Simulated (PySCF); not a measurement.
Calculation: TPSSh-D3(BJ)/def2-TZVP // BP86-D3(BJ)/def2-SVP (PySCF). All species are isolated molecules in the gas phase. One relaxed conformer stands for a flexible species; it need not be the lowest. 

Reference species: [Mo(OH)5(CH3)] (neutral, multiplicity 1).

```
Item             Result
-------------  --------
HOMO           -7.24 eV
HOMO–LUMO gap   3.82 eV
```

Changed species: [Mo(OH)6] (0 of 6 OH replaced by CH3; the reference has 1 of 6 OH replaced by CH3).

**Question.** Predict the effect on the HOMO and HOMO–LUMO gap.

**Answer.** the HOMO falls by 0.67 eV, to -7.91 eV; the HOMO–LUMO gap goes up by 0.08 eV, to 3.90 eV.
